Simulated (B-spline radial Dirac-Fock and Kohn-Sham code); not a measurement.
# Binding energies of Ds³⁸⁺

System: Ds³⁸⁺ in the configuration [Xe] 4f14 5d4 (predicted ground configuration); nuclear rms radius 6.0522 fm (A = 282).

These are calculated numbers from a B-spline atomic structure program; the model is relaxed Dirac-Fock hole states (ΔSCF) with Breit and QED corrections and a finite nucleus. Correlation and solid-state effects are left out. Energies are counted from the vacuum level.

All terms are in eV, carry their sign (relaxation lowers the binding energy) and add up to the binding energy; ⟨r⟩ is the mean radius of the orbital in the initial state.

| subshell | −ε (Koopmans) | relaxation | Breit | QED | binding energy | ⟨r⟩ (bohr) |
| --- | --- | --- | --- | --- | --- | --- |
| K | 184514.9 | -107.96 | -920.97 | -494.46 | 182991.5 | 0.010 |
| L1 | 38402.8 | -56.29 | -128.18 | -93.17 | 38125.2 | 0.042 |
| L2 | 37346.7 | -64.08 | -213.48 | -18.04 | 37051.1 | 0.033 |
| L3 | 27555.1 | -52.67 | -93.77 | -13.86 | 27394.8 | 0.046 |
| M1 | 11261.8 | -26.23 | -28.08 | -21.12 | 11186.3 | 0.110 |
| M2 | 10762.7 | -28.37 | -46.30 | -4.65 | 10683.3 | 0.102 |
| M3 | 8382.1 | -22.67 | -19.35 | -4.13 | 8336.0 | 0.125 |
| M4 | 7617.3 | -26.84 | -18.88 | 1.19 | 7572.8 | 0.107 |
| M5 | 7203.1 | -25.17 | -12.77 | 0.28 | 7165.4 | 0.113 |
| N1 | 4098.6 | -7.74 | -7.80 | -6.03 | 4077.0 | 0.235 |
| N2 | 3857.0 | -8.14 | -12.65 | -1.18 | 3835.0 | 0.231 |
| N3 | 3166.8 | -5.81 | -4.77 | -1.12 | 3155.1 | 0.271 |
| N4 | 2792.3 | -6.46 | -4.25 | 0.37 | 2781.9 | 0.263 |
| N5 | 2676.8 | -5.87 | -2.63 | 0.13 | 2668.4 | 0.273 |
| N6 | 2190.6 | -7.14 | -1.28 | 0.43 | 2182.6 | 0.252 |
| N7 | 2156.8 | -6.80 | -0.52 | 0.31 | 2149.8 | 0.257 |
| O1 | 1879.9 | -1.20 | -2.61 | -1.95 | 1874.1 | 0.451 |
| O2 | 1763.6 | -1.25 | -4.02 | -0.36 | 1758.0 | 0.455 |
| O3 | 1538.8 | -0.84 | -1.52 | -0.36 | 1536.1 | 0.517 |
| O4,5 | 1349.8 | -0.75 | -0.97 | 0.08 | 1348.1 | 0.545 |

For the deepest level, K (1s), the Breit terms make up -0.503 % of the binding energy, QED -0.270 % and orbital relaxation -0.059 %.

Spin-orbit splittings: 2p 9656.3 eV, 3p 2347.4 eV, 3d 407.4 eV, 4p 679.8 eV, 4d 113.5 eV, 4f 32.80 eV, 5p 221.9 eV.

Going to the tabulated ground configuration of the next ion removes an electron from O4,5 (5d), computed at 1348.1 eV. NIST lists 1369 ± 4 eV as the ionisation energy of this species (theoretical), +20.89 eV from the computed value. Where a p, d or f shell is open in either ion the computed value averages over both j values and all terms, while the table refers to the lowest levels; that difference holds spin-orbit splitting (largest in heavy or highly charged ions), term energies where several electrons share open shells, and correlation, and it can reach 10 % or more.
